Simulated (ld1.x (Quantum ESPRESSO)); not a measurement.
Scattering properties, PAW potential for No

| Item | Value |
| --- | --- |
| Element | nobelium |
| Generator | ld1.x (Quantum ESPRESSO) 7.5 |
| Type | PAW |
| Functional | LDA (PZ) |
| Relativity | scalar-relativistic |
| Frozen core | [Rn] |
| Valence charge | 16 |
| Reference configuration | 5f14 6d0 7s0 7p0 (charge +2) |
| Partial waves | 7s (bound, empty): rcut 2.80, rcutus 3.00 bohr; 7s channel at -0.2 Ry: rcut 2.80, rcutus 3.00 bohr; 7p (bound, empty): rcut 3.70, rcutus 4.00 bohr; 7p channel at 1.25 Ry: rcut 3.70, rcutus 4.00 bohr; 6d (bound, empty): rcut 1.85, rcutus 2.15 bohr; 6d channel at -0.55 Ry: rcut 1.85, rcutus 2.15 bohr; 5f (bound): rcut 1.25, rcutus 1.70 bohr; 5f channel at 0.65 Ry: rcut 1.25, rcutus 1.70 bohr |
| Local potential | all-electron potential smoothed inside 2.70 bohr (lloc = -2) |
| Core correction | a·sin(br)/r model core inside 1.78 bohr |
| Augmentation charge | PSQ, inside the norm-conserving radii |

The phase is arctan(r·u′/u) with u = r·R(r), unwrapped; energies in Ry, scanned from -4 to 5 Ry. A pole is an energy at which the radial function vanishes at the test radius. The pseudo phase is shifted by a multiple of π to meet the all-electron one at the reference energy, and phase errors are pseudo minus all-electron; the curves can meet again beyond the range given. Levels narrower than the energy grid can be missing from the lists of poles.

For each channel, where are the poles, and over which energies does the pseudopotential scatter like the atom?

```tsv
channel	radius (bohr)	reference energy (Ry)	poles, all-electron	poles, pseudo	unbroken range about the reference energy with phases within 0.05 rad	phase error 1 Ry above the reference energy (rad)
s	4.34	-1.20	-0.94, 2.03	-0.94, 1.94, 2.67	below 2.3	+0.000
p	4.34	-0.73	-3.02, -0.04, 3.28	-0.05, 2.63, 3.86	-3.0 to 2.5	-0.001
d	4.34	-0.97	-0.85, 1.39	-0.85, 1.39	the whole range	-0.001
f	4.34	-1.56	0.75, 3.54	0.75, 3.59	below 2.0	+0.000
```

Phases in the f channel:

```csv
E (Ry),all-electron,pseudo
-4.00,1.450,1.450
-3.76,1.446,1.446
-3.52,1.441,1.441
-3.28,1.436,1.436
-3.04,1.430,1.430
-2.80,1.423,1.423
-2.56,1.415,1.415
-2.32,1.406,1.406
-2.08,1.395,1.395
-1.84,1.380,1.380
-1.60,1.350,1.350
-1.36,1.347,1.347
-1.12,1.314,1.314
-0.88,1.266,1.266
-0.64,1.185,1.185
-0.40,1.008,1.008
-0.16,0.415,0.416
0.08,-0.892,-0.891
0.32,-1.343,-1.342
0.56,-1.498,-1.498
0.80,-1.585,-1.585
1.04,-1.654,-1.654
1.28,-1.728,-1.728
1.52,-1.842,-1.840
1.76,-2.118,-2.109
2.00,-3.296,-3.246
2.24,-4.266,-4.249
2.48,-4.491,-4.483
2.72,-4.583,-4.578
2.96,-4.636,-4.632
3.20,-4.673,-4.668
3.44,-4.702,-4.697
3.68,-4.727,-4.721
3.92,-4.752,-4.744
4.16,-4.779,-4.768
4.40,-4.811,-4.795
4.64,-4.856,-4.830
4.88,-4.932,-4.880
```

Timing: the calculation behind this took 3.5 s of wall time on one thread (processor not recorded).
